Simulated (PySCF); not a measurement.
Species: trans-RuI2(CO)4, C4I2O4Ru (singlet state).
SMILES: `[O+]#[C-]->[Ru]([I])([I])(<-[C-]#[O+])(<-[C-]#[O+])<-[C-]#[O+]`

A linear-response calculation (PySCF, def2-SVPD basis, gas phase, vertical, core orbitals frozen in the response) gave these numbers; the functional is withheld.

Orbital energies (eV): HOMO-3 -8.65, HOMO-2 -8.65, HOMO-1 -8.21, HOMO -8.21, LUMO -1.62, LUMO+1 -1.52, LUMO+2 -1.18.

| state | E (eV) | f | main configurations (H = HOMO, L = LUMO) |
| --- | --- | --- | --- |
| S1 | 3.08 | 0.0000 | H-1/H→L (≥88%) |
| S2 | 3.08 | 0.0000 | H-1/H→L (≥88%) |
| S3 | 3.52 | 0.0013 | H-1/H→L+1 (59%), H-3/H-2→L (40%) |
| S4 | 3.52 | 0.0013 | H-1/H→L+1 (59%), H-3/H-2→L (40%) |
| S5 | 4.15 | 0.0000 | H-1/H→L+2 (≥53%), H-1/H→L+3 (≥31%) |
| S6 | 4.15 | 0.0000 | H-1/H→L+3 (≥48%), H-1/H→L+2 (≥42%) |

Triplets, Tamm–Dancoff:

```json
{"state": "T1", "E (eV)": "2.68", "λ (nm)": "462.4", "main configurations (H = HOMO, L = LUMO)": "H-1/H→L (≥78%)"}
{"state": "T2", "E (eV)": "2.68", "λ (nm)": "462.4", "main configurations (H = HOMO, L = LUMO)": "H-1/H→L (≥78%)"}
{"state": "T3", "E (eV)": "3.19", "λ (nm)": "388.8", "main configurations (H = HOMO, L = LUMO)": "H-3/H-2→L (≥51%), H-1/H→L+1 (≥43%)"}
{"state": "T4", "E (eV)": "3.19", "λ (nm)": "388.8", "main configurations (H = HOMO, L = LUMO)": "H-3/H-2→L (≥51%), H-1/H→L+1 (≥43%)"}
```

Vertical ionisation energy by ΔSCF with the same functional: 8.86 eV. Mean static polarisability: 168.7 au.

Orbitals of the list HOMO-3 to LUMO+2 that lie within 0.01 eV of each other are written together with a slash and their weights summed (≥ marks a lower bound); for degenerate orbitals outside that list single weights are arbitrary.

Question: Name the functional.
A. HF
B. PBE
C. PBE0
D. CAM-B3LYP

Answer: D. CAM-B3LYP is range-separated, 19% exact exchange at short range and 65% at long range (ω = 0.33 bohr⁻¹). In this run −ε(HOMO) = 8.21 eV differs from the ΔSCF value by -0.65 eV, and S1 differs from the orbital gap of 6.59 eV by -3.52 eV. The ratio −ε(HOMO)/IP is 0.93. Usual ranges for neutral molecules in this basis: 0.85 to 0.93 with CAM-B3LYP, 0.5 to 0.7 with PBE, 0.7 to 0.83 with PBE0; Hartree–Fock can't fall below 1, since the ion's relaxation only lowers the ΔSCF value.

Computed, not measured: TDDFT CAM-B3LYP/def2-SVPD, vertical, gas phase, core orbitals frozen in the response, def2 core potentials past Kr (PySCF 2.14.0, density-fitted response routines). Isolated species at its PBE0-D3(BJ)/def2-SVP geometry, gas phase. Spin–orbit coupling is left out.

Run time: the TDDFT CAM-B3LYP/def2-SVPD run behind this (11 atoms in its input) took 9.7 min (wall time) on one thread of Arm Neoverse V1, with a peak memory of 1.8 GiB. The host was shared with other jobs.
